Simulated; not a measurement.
A set of 12 reactions (substitution), with CCSD(T)/CBS values in kJ/mol:

```
                                                                                         reaction     ΔE
                                     `[CH3][AlH][Cl]` + `NC(O)(F)F` → `CNC(O)(F)F` + `[AlH2][Cl]`   75.5
                       `CCCO[SiH3]` + `[CH3][In]([OH])[Cl]` → `CC[O][In]([CH3])[Cl]` + `CO[SiH3]`   50.8
                           `CCC(=O)OC` + `[OH][GeH]([F])[SH]` → `C[O][GeH]([F])[SH]` + `CCC(=O)O`   12.9
                                               `C=CCl` + `O[Si](O)(O)S` → `C=CS[Si](O)(O)O` + HCl  -13.6
                                       `BCO[SiH3]` + `B[NH][AlH2]` → `BC[N](B)[AlH2]` + `O[SiH3]`  -16.9
                                                        `OC/C(F)=C/Cl` + H–F → `OCF` + `F/C=C/Cl`   37.1
                             `CB(C)N[SiH3]` + `CO[SiH](F)[SeH]` → `CO[SiH](F)[Se]C` + `CBN[SiH3]`   51.3
                                   `CO[SiH](F)OC` + `[GeH3][TeH]` → `C[Te][GeH3]` + `CO[SiH](O)F`  -65.4
                                                 `[SiH3]/C=C\CCl` + HBr → `[SiH3]/C=C/Br` + `CCl`   14.4
`C[O][Ge][OH]` + `[OH][Ta]([OH])([OH])([F])[F]` → `C[O][Ta]([OH])([OH])([F])[F]` + `[OH][Ge][OH]`  -11.9
                                                          `O=CC(O)F` + `C#CO` → `C#COC=O` + `OCF`  -17.3
                                                  `CC(C)=C=S` + `CB(N)Cl` → `CNB(C)Cl` + `CC=C=S`   42.2
```

Computed with an electronic-structure code on PBE0-D4/def2-TZVP structures; ΔE is electronic, products minus reactants. CCSD(T)/CBS is the MP2 limit (def2-TZVPP, def2-QZVPP) plus CCSD(T) − MP2 in def2-TZVPP, frozen cores. This one scheme is used for every species. Double bonds are as drawn, so ΔE can hold a change between cis and trans. Functionals use def2-TZVPP. B3LYP here is the variant with VWN-RPA as its local correlation; programs differ in this. Elements past krypton have def2 core potentials. For Br, Ge, In, Se, Ta, Te outer-core shells are correlated without core-valence functions, which leaves a few kJ/mol of doubt a bond. Scalar relativity is left out up to krypton. Each species was taken in one conformer, which may not be the lowest.

Task: Give the mean, mean absolute and largest difference (level minus CCSD(T)/CBS, kJ/mol) for: PBE-D4, PBE0-D4, B3LYP-D4, ωB97X-V, B2PLYP, r2SCAN, B3LYP, HF/def2-TZVPP, SCS-MP2/def2-TZVPP, CCSD(T)/def2-TZVPP, MP2/def2-QZVPP, SCS-MP2/def2-QZVPP, MP2/CBS(def2), CCSD/CBS(def2). (Best estimate.)

Result: Computed: 
```json
{"level": "PBE-D4", "mean": "-2.1", "mean absolute": "3.5", "largest": "-9.5"}
{"level": "PBE0-D4", "mean": "-0.3", "mean absolute": "2.3", "largest": "8.0"}
{"level": "B3LYP-D4", "mean": "-1.8", "mean absolute": "4.9", "largest": "-13.2"}
{"level": "ωB97X-V", "mean": "-0.4", "mean absolute": "4.4", "largest": "13.9"}
{"level": "B2PLYP", "mean": "-1.1", "mean absolute": "5.0", "largest": "-13.3"}
{"level": "r2SCAN", "mean": "-0.3", "mean absolute": "4.3", "largest": "-12.2"}
{"level": "B3LYP", "mean": "-1.1", "mean absolute": "7.6", "largest": "-21.8"}
{"level": "HF/def2-TZVPP", "mean": "0.7", "mean absolute": "9.8", "largest": "-29.1"}
{"level": "SCS-MP2/def2-TZVPP", "mean": "-1.5", "mean absolute": "3.0", "largest": "-6.5"}
{"level": "CCSD(T)/def2-TZVPP", "mean": "-0.5", "mean absolute": "1.9", "largest": "6.5"}
{"level": "MP2/def2-QZVPP", "mean": "-0.6", "mean absolute": "3.7", "largest": "-7.3"}
{"level": "SCS-MP2/def2-QZVPP", "mean": "-1.2", "mean absolute": "2.1", "largest": "-5.3"}
{"level": "MP2/CBS(def2)", "mean": "-0.4", "mean absolute": "4.1", "largest": "-10.2"}
{"level": "CCSD/CBS(def2)", "mean": "0.8", "mean absolute": "1.3", "largest": "3.4"}
```

The largest T1 diagnostic in the set is 0.018, for `[OH][Ta]([OH])([OH])([F])[F]` (customary mark 0.02).

CCSD(T)/CBS is a level of theory with its own doubt, and the functionals carry their triple-zeta basis error, so these figures describe this set and don't rank the functionals.

Wall times of runs on species here (2 to 15 atoms): PBE-D4/def2-TZVPP single point (47 runs), 0.2 to 7.5 s each on 2 to 4 threads, plus one NVIDIA H100 GPU for 5 of the runs; B3LYP-D4/def2-TZVPP single point (47 runs), 0.25 to 10 s each on 2 to 4 threads, plus one NVIDIA H100 GPU for 5 of the runs; wB97X-V/def2-TZVPP single point (47 runs), 0.4 to 17 s each on 2 to 4 threads, plus one NVIDIA H100 GPU for 5 of the runs; MP2/def2-QZVPP single point (37 runs), 3.5 to 42 s each on 2 to 4 threads, plus one NVIDIA H100 GPU for 8 of the runs; PBE0-D4/def2-TZVP relaxation (47 runs), 0.65 s to 1.8 min each on 2 to 4 threads, plus one NVIDIA H100 GPU for 8 of the runs; PBE0-D4/def2-TZVP vibrational analysis (34 runs), 1.2 s to 4.8 min each on 2 to 4 threads, plus one NVIDIA H100 GPU for one of the runs. They ran on various AMD EPYC, Arm Neoverse and Intel Xeon processors (where recorded). Some hosts and some GPUs were shared with other jobs. The program was a development build.
